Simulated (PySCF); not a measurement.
Two species compared at the same levels of theory.

First species: C₂H₉ClGeN₂.
SMILES with atom numbers: `[CH3:1][N:2]([CH3:3])[Ge@H:4]([NH2:5])[Cl:6]` (hydrogens: H7, H8, H9 on C1; H10, H11, H12 on C3; H13 on Ge4; H14, H15 on N5)

Second species: C4H10O3S.
SMILES: `CC(C)(C)S(=O)(=O)O`

Levels: CAM-B3LYP/def2-SVPD for dipole moment, HOMO energy, LUMO energy, HOMO–LUMO gap, static isotropic polarisability and electronic spatial extent ⟨r²⟩ about the centre of nuclear charge; TDDFT CAM-B3LYP/def2-SVPD for lowest singlet excitation; TDA CAM-B3LYP/def2-SVPD for lowest triplet excitation (Tamm–Dancoff); ΔSCF CAM-B3LYP/def2-SVPD for vertical ionisation energy; PBE0-D3(BJ)/def2-SVP for rotational constant A and rotational constant C. Geometries: PBE0-D3(BJ)/def2-SVP. Each species is one conformer at its optimised geometry, gas phase, non-relativistic unless stated; the electronic structure was computed with PySCF and density fitting.

The conformers computed, where there is a choice (atom-mapped SMILES and torsion angles):
- `[CH3:1][N:2]([CH3:3])[Ge@H:4]([NH2:5])[Cl:6]`: C1–N2–Ge4–N5 41°, H–N5–Ge4–N2 75°, H–N5–Ge4–N2 -154°
- `[CH3:1][C:2]([CH3:3])([CH3:4])[S:5](=[O:6])(=[O:7])[OH:8]`: C1–C2–S5–O6 50°, H–O8–S5–C2 112°

```json
{"property": "dipole moment", "column X": "2.50 D", "column Y": "4.23 D"}
{"property": "HOMO energy", "column X": "-7.96 eV", "column Y": "-10.30 eV"}
{"property": "LUMO energy", "column X": "0.93 eV", "column Y": "0.61 eV"}
{"property": "HOMO–LUMO gap", "column X": "8.89 eV", "column Y": "10.91 eV"}
{"property": "lowest singlet excitation", "column X": "6.20 eV", "column Y": "7.95 eV"}
{"property": "lowest triplet excitation (Tamm–Dancoff)", "column X": "5.61 eV", "column Y": "7.59 eV"}
{"property": "static isotropic polarisability", "column X": "85.8 au", "column Y": "78.8 au"}
{"property": "vertical ionisation energy", "column X": "8.54 eV", "column Y": "11.07 eV"}
{"property": "electronic spatial extent ⟨r²⟩ about the centre of nuclear charge", "column X": "1090 bohr²", "column Y": "1015 bohr²"}
{"property": "rotational constant A", "column X": "2.517 GHz", "column Y": "2.345 GHz"}
{"property": "rotational constant C", "column X": "1.234 GHz", "column Y": "1.567 GHz"}
```

(1) Which column belongs to which species?

(2) How does each property change from the first species to the second?

Results:

(1) Column X is the first species and column Y the second. The first has 15 atoms and 84 electrons, the second 18 and 74.

(2) dipole moment +1.73 D; HOMO energy -2.34 eV; LUMO energy -0.32 eV; HOMO–LUMO gap +2.02 eV; lowest singlet excitation +1.75 eV; lowest triplet excitation (Tamm–Dancoff) +1.98 eV; static isotropic polarisability -7.0 au; vertical ionisation energy +2.53 eV; electronic spatial extent ⟨r²⟩ about the centre of nuclear charge -75 bohr²; rotational constant A -0.172 GHz; rotational constant C +0.333 GHz.

On the first: The principal polarisabilities are 79.5, 83.7 and 94.2 au; their mean is the isotropic value. No computed singlet falls in the visible range (750 to 380 nm, 1.65 to 3.26 eV); S1 lies 2.94 eV above its blue end. The calculation is non-relativistic and has no spin–orbit coupling, an omission that weighs most on germanium.

On the second: The polarisability is 11.68 Å³ as a volume (1 au = 0.148185 Å³), or 1.07 au for each of the 74 electrons. The principal polarisabilities are 75.9, 77.9 and 82.8 au; their mean is the isotropic value.

Wall-clock times with 15 to 18 atoms in the input: PBE0-D3(BJ)/def2-SVP geometry optimisation (2 runs), 79 to 94 s each; TDDFT CAM-B3LYP/def2-SVPD (2 runs), 81 s to 7 min each. They ran on one thread (processor not recorded). The times give a sense of scale, and aren't a controlled comparison.
